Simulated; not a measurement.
Species: Si29H34(OH)2 nanodot, groups spread as far apart as possible (charge 0, multiplicity 1).

Level of theory: PBE0-D3(BJ)/def2-SVP // PBE-D3(BJ)/def2-SVP.

Input:
```yaml
crystal:
  periodic: [false, false, false]
  atoms:
    - { symbol: Si, position_ang: [0.008739, 0.001411, -0.059876] }
    - { symbol: Si, position_ang: [-1.339482, -1.363516, 1.295321] }
    - { symbol: Si, position_ang: [-1.362952, 1.350044, -1.410929] }
    - { symbol: Si, position_ang: [1.359189, -1.37092, -1.407727] }
    - { symbol: Si, position_ang: [1.354863, 1.348915, 1.317662] }
    - { symbol: Si, position_ang: [-2.699438, -2.781961, -0.018227] }
    - { symbol: Si, position_ang: [-2.748299, -0.026391, -2.732783] }
    - { symbol: Si, position_ang: [-2.726257, -0.008774, 2.639567] }
    - { symbol: Si, position_ang: [-2.69594, 2.735511, -0.044068] }
    - { symbol: Si, position_ang: [-0.018072, -2.725882, -2.76092] }
    - { symbol: Si, position_ang: [0.007876, -2.702286, 2.692937] }
    - { symbol: Si, position_ang: [-0.005193, 2.688313, -2.798224] }
    - { symbol: Si, position_ang: [-0.002839, 2.692351, 2.700396] }
    - { symbol: Si, position_ang: [2.711355, -2.733903, -0.03665] }
    - { symbol: Si, position_ang: [2.724876, -0.0103, -2.765288] }
    - { symbol: Si, position_ang: [2.740002, -0.000516, 2.666605] }
    - { symbol: Si, position_ang: [2.699293, 2.732754, -0.025977] }
    - { symbol: Si, position_ang: [-4.078171, -1.515685, -1.468537] }
    - { symbol: Si, position_ang: [-4.075365, 1.481775, 1.402204] }
    - { symbol: Si, position_ang: [-1.456575, -4.119381, -1.506953] }
    - { symbol: Si, position_ang: [-1.498196, -1.477566, -4.109075] }
    - { symbol: Si, position_ang: [-1.490398, 1.435856, 4.036268] }
    - { symbol: Si, position_ang: [-1.449227, 4.073314, 1.448944] }
    - { symbol: Si, position_ang: [1.462299, -4.08022, 1.446876] }
    - { symbol: Si, position_ang: [1.491647, -1.457049, 4.040895] }
    - { symbol: Si, position_ang: [1.473252, 1.436837, -4.144313] }
    - { symbol: Si, position_ang: [1.438782, 4.060503, -1.529442] }
    - { symbol: Si, position_ang: [4.086479, -1.477587, 1.412699] }
    - { symbol: Si, position_ang: [4.059812, 1.473487, -1.5008] }
    - { symbol: H, position_ang: [-3.635435, 0.849318, -3.58811] }
    - { symbol: H, position_ang: [-3.607153, -0.909326, 3.481091] }
    - { symbol: H, position_ang: [-3.551798, 3.61308, -0.928772] }
    - { symbol: H, position_ang: [0.86034, -3.588382, -3.638235] }
    - { symbol: H, position_ang: [-0.889029, -3.553689, 3.561712] }
    - { symbol: H, position_ang: [-0.886799, 3.552965, -3.670066] }
    - { symbol: H, position_ang: [0.884167, 3.538806, 3.582144] }
    - { symbol: H, position_ang: [3.568446, -3.608362, -0.923426] }
    - { symbol: H, position_ang: [3.612403, -0.888109, -3.617758] }
    - { symbol: H, position_ang: [3.606705, 0.895885, 3.518729] }
    - { symbol: H, position_ang: [-4.71881, -2.47015, -2.449768] }
    - { symbol: H, position_ang: [-5.187804, -0.80765, -0.737969] }
    - { symbol: H, position_ang: [-5.194903, 0.788896, 0.67512] }
    - { symbol: H, position_ang: [-4.692304, 2.444756, 2.389616] }
    - { symbol: H, position_ang: [-2.428034, -4.742871, -2.481208] }
    - { symbol: H, position_ang: [-0.714355, -5.226897, -0.812297] }
    - { symbol: H, position_ang: [-2.467012, -2.454767, -4.732692] }
    - { symbol: H, position_ang: [-0.792356, -0.751378, -5.220556] }
    - { symbol: H, position_ang: [-2.46601, 2.406166, 4.660377] }
    - { symbol: H, position_ang: [-0.79461, 0.699738, 5.14758] }
    - { symbol: H, position_ang: [-2.435555, 4.691586, 2.412272] }
    - { symbol: H, position_ang: [-0.720648, 5.19033, 0.754281] }
    - { symbol: H, position_ang: [0.740867, -5.196778, 0.744529] }
    - { symbol: H, position_ang: [2.443728, -4.69762, 2.415642] }
    - { symbol: H, position_ang: [0.792119, -0.732599, 5.158052] }
    - { symbol: H, position_ang: [2.461642, -2.435785, 4.660914] }
    - { symbol: H, position_ang: [0.768398, 0.709688, -5.255632] }
    - { symbol: H, position_ang: [2.441852, 2.414146, -4.768424] }
    - { symbol: H, position_ang: [0.700268, 5.17779, -0.843581] }
    - { symbol: H, position_ang: [2.414845, 4.694862, -2.496135] }
    - { symbol: H, position_ang: [4.711247, -2.449522, 2.386394] }
    - { symbol: H, position_ang: [5.199045, -0.774543, 0.685216] }
    - { symbol: H, position_ang: [5.182582, 0.767527, -0.790237] }
    - { symbol: H, position_ang: [4.686651, 2.441672, -2.480289] }
    - { symbol: O, position_ang: [-3.575101, -3.830227, 0.996147] }
    - { symbol: H, position_ang: [-4.105033, -3.365038, 1.669817] }
    - { symbol: O, position_ang: [3.599105, 3.65836, 1.083494] }
    - { symbol: H, position_ang: [4.216782, 4.289588, 0.671046] }
basis:
  gaussian: { orbitals: def2-svp }
hamiltonian:
  xc: pbe0
  dispersion: d3bj
output:
  orbitals: { seedname: orb }
  forces: true
scf:
  lower_state_search: light
magnetization:
  spin_polarized: false
```

Output:

```
Functional definition: PBE0
6978 factors; integrals over basis functions are off by at most 6.6e-4 eV
mean field evaluation 1: about -232960.7576 eV, gradient 6.7e1 eV
mean field evaluation 2: about -232933.3639 eV, gradient 1.3e2 eV
mean field evaluation 4: about -232968.8725 eV, gradient 1.4e1 eV
mean field evaluation 8: about -232969.6691 eV, gradient 8.7e-1 eV
mean field evaluation 16: about -232969.6729 eV, gradient 7.2e-4 eV
mean field -232969.67288959 eV, -8561.4775661763 hartree, gradient 4.6e-5 eV, S^2 0.000000; 0 other end points of the search recorded, 0 dependent functions left out
reference -232969.67296344 eV, -8561.4775688905 hartree; 229, 229 occupied and 501, 501 virtual orbitals, 6978 factors
Total energy: -232975.11754184 eV, -8561.6776534563 hartree
Atom 0 at     0.008739     0.001411    -0.059876 Å, force    -0.005060    -0.007166     0.000133 eV/Å
Atom 1 at    -1.339482    -1.363516     1.295321 Å, force     0.003409     0.006915    -0.003206 eV/Å
Atom 2 at    -1.362952     1.350044    -1.410929 Å, force     0.016601    -0.016058     0.017656 eV/Å
Atom 3 at     1.359189    -1.370920    -1.407727 Å, force    -0.018935     0.015188     0.015677 eV/Å
Atom 4 at     1.354863     1.348915     1.317662 Å, force    -0.015791    -0.013858    -0.015518 eV/Å
Atom 5 at    -2.699438    -2.781961    -0.018227 Å, force    -0.137992    -0.226272     0.176926 eV/Å
Atom 6 at    -2.748299    -0.026391    -2.732783 Å, force    -0.042346     0.052670    -0.048522 eV/Å
Atom 7 at    -2.726257    -0.008774     2.639567 Å, force    -0.051822    -0.054899     0.052990 eV/Å
Atom 8 at    -2.695940     2.735511    -0.044068 Å, force    -0.052179     0.050157    -0.056006 eV/Å
Atom 9 at    -0.018072    -2.725882    -2.760920 Å, force     0.057915    -0.057690    -0.053427 eV/Å
Atom 10 at     0.007876    -2.702286     2.692937 Å, force    -0.057410    -0.055925     0.050124 eV/Å
Atom 11 at    -0.005193     2.688313    -2.798224 Å, force    -0.052962     0.042339    -0.042511 eV/Å
Atom 12 at    -0.002839     2.692351     2.700396 Å, force     0.059568     0.054497     0.051959 eV/Å
Atom 13 at     2.711355    -2.733903    -0.036650 Å, force     0.051308    -0.050936    -0.056401 eV/Å
Atom 14 at     2.724876    -0.010300    -2.765288 Å, force     0.042264    -0.051912    -0.042706 eV/Å
Atom 15 at     2.740002    -0.000516     2.666605 Å, force     0.053380     0.060375     0.050237 eV/Å
Atom 16 at     2.699293     2.732754    -0.025977 Å, force     0.144408     0.147296     0.240152 eV/Å
Atom 17 at    -4.078171    -1.515685    -1.468537 Å, force    -0.123678    -0.020340     0.001650 eV/Å
Atom 18 at    -4.075365     1.481775     1.402204 Å, force    -0.109774     0.012810     0.010907 eV/Å
Atom 19 at    -1.456575    -4.119381    -1.506953 Å, force    -0.009671    -0.102413    -0.007033 eV/Å
Atom 20 at    -1.498196    -1.477566    -4.109075 Å, force    -0.010224    -0.012547    -0.109282 eV/Å
Atom 21 at    -1.490398     1.435856     4.036268 Å, force    -0.010943     0.007402     0.107429 eV/Å
Atom 22 at    -1.449227     4.073314     1.448944 Å, force    -0.010503     0.109698     0.012032 eV/Å
Atom 23 at     1.462299    -4.080220     1.446876 Å, force     0.010707    -0.110539     0.011717 eV/Å
Atom 24 at     1.491647    -1.457049     4.040895 Å, force     0.012047    -0.007741     0.107741 eV/Å
Atom 25 at     1.473252     1.436837    -4.144313 Å, force     0.011536     0.010114    -0.111840 eV/Å
Atom 26 at     1.438782     4.060503    -1.529442 Å, force     0.018289     0.125062    -0.004332 eV/Å
Atom 27 at     4.086479    -1.477587     1.412699 Å, force     0.108856    -0.014140     0.010592 eV/Å
Atom 28 at     4.059812     1.473487    -1.500800 Å, force     0.125339     0.020481    -0.003903 eV/Å
Atom 29 at    -3.635435     0.849318    -3.588110 Å, force     0.108242    -0.113270     0.112792 eV/Å
Atom 30 at    -3.607153    -0.909326     3.481091 Å, force     0.110658     0.114417    -0.106650 eV/Å
Atom 31 at    -3.551798     3.613080    -0.928772 Å, force     0.108462    -0.110790     0.110644 eV/Å
Atom 32 at     0.860340    -3.588382    -3.638235 Å, force    -0.108427     0.111095     0.108402 eV/Å
Atom 33 at    -0.889029    -3.553689     3.561712 Å, force     0.113562     0.109487    -0.110398 eV/Å
Atom 34 at    -0.886799     3.552965    -3.670066 Å, force     0.115034    -0.105843     0.113866 eV/Å
Atom 35 at     0.884167     3.538806     3.582144 Å, force    -0.113621    -0.108502    -0.112313 eV/Å
Atom 36 at     3.568446    -3.608362    -0.923426 Å, force    -0.108502     0.110242     0.111122 eV/Å
Atom 37 at     3.612403    -0.888109    -3.617758 Å, force    -0.108751     0.114842     0.111944 eV/Å
Atom 38 at     3.606705     0.895885     3.518729 Å, force    -0.110558    -0.114213    -0.108909 eV/Å
Atom 39 at    -4.718810    -2.470150    -2.449768 Å, force     0.087913     0.115133     0.117710 eV/Å
Atom 40 at    -5.187804    -0.807650    -0.737969 Å, force     0.145682    -0.094287    -0.096683 eV/Å
Atom 41 at    -5.194903     0.788896     0.675120 Å, force     0.149094     0.093662     0.096853 eV/Å
Atom 42 at    -4.692304     2.444756     2.389616 Å, force     0.083647    -0.116657    -0.119324 eV/Å
Atom 43 at    -2.428034    -4.742871    -2.481208 Å, force     0.117152     0.086179     0.117659 eV/Å
Atom 44 at    -0.714355    -5.226897    -0.812297 Å, force    -0.100098     0.149942    -0.094256 eV/Å
Atom 45 at    -2.467012    -2.454767    -4.732692 Å, force     0.117261     0.118539     0.084267 eV/Å
Atom 46 at    -0.792356    -0.751378    -5.220556 Å, force    -0.095607    -0.095102     0.146990 eV/Å
Atom 47 at    -2.466010     2.406166     4.660377 Å, force     0.118418    -0.117596    -0.085618 eV/Å
Atom 48 at    -0.794610     0.699738     5.147580 Å, force    -0.094708     0.097829    -0.148321 eV/Å
Atom 49 at    -2.435555     4.691586     2.412272 Å, force     0.118813    -0.083931    -0.116728 eV/Å
Atom 50 at    -0.720648     5.190330     0.754281 Å, force    -0.096928    -0.148824     0.094327 eV/Å
Atom 51 at     0.740867    -5.196778     0.744529 Å, force     0.096597     0.150172     0.095136 eV/Å
Atom 52 at     2.443728    -4.697620     2.415642 Å, force    -0.118468     0.084573    -0.117452 eV/Å
Atom 53 at     0.792119    -0.732599     5.158052 Å, force     0.094821    -0.096370    -0.148788 eV/Å
Atom 54 at     2.461642    -2.435785     4.660914 Å, force    -0.118616     0.117686    -0.084640 eV/Å
Atom 55 at     0.768398     0.709688    -5.255632 Å, force     0.095346     0.096924     0.147061 eV/Å
Atom 56 at     2.441852     2.414146    -4.768424 Å, force    -0.116775    -0.117877     0.084359 eV/Å
Atom 57 at     0.700268     5.177790    -0.843581 Å, force     0.097590    -0.148640    -0.092199 eV/Å
Atom 58 at     2.414845     4.694862    -2.496135 Å, force    -0.116008    -0.084571     0.114368 eV/Å
Atom 59 at     4.711247    -2.449522     2.386394 Å, force    -0.084441     0.117788    -0.117789 eV/Å
Atom 60 at     5.199045    -0.774543     0.685216 Å, force    -0.148455    -0.095157     0.097311 eV/Å
Atom 61 at     5.182582     0.767527    -0.790237 Å, force    -0.149166     0.094803    -0.094885 eV/Å
Atom 62 at     4.686651     2.441672    -2.480289 Å, force    -0.083449    -0.114547     0.116310 eV/Å
Atom 63 at    -3.575101    -3.830227     0.996147 Å, force    -0.077689     0.603477     0.117979 eV/Å
Atom 64 at    -4.105033    -3.365038     1.669817 Å, force     0.297446    -0.295065    -0.380647 eV/Å
Atom 65 at     3.599105     3.658360     1.083494 Å, force     0.119269     0.120335    -0.586965 eV/Å
Atom 66 at     4.216782     4.289588     0.671046 Å, force    -0.351075    -0.358448     0.260229 eV/Å
Dipole moment:     0.094786     0.303689    -0.029805 e Å
```
